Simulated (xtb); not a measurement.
CH$_{3}$Si, charge +1, singlet, geometry from GFN2-xTB (a state made from the parent by changing its charge).

The xtb input:
```
$ xtb mol.xyz --gfn 1 --chrg 1 --uhf 0 --json

# file mol.xyz
5

C     -1.08417464     0.00728085    -0.00679304
Si     0.78388073    -0.00526421     0.00491151
H     -1.48875612    -0.60148259    -0.82507737
H     -1.48220116     1.02217807    -0.13099801
H     -1.49832506    -0.39068170     0.92807251
```

Question: Predict the HOMO-LUMO gap from GFN1-xTB (xtb).

Answer: 3.10 eV

Question: What is the computed total energy (GFN1-xTB)?

Answer: -5.0397 Eh
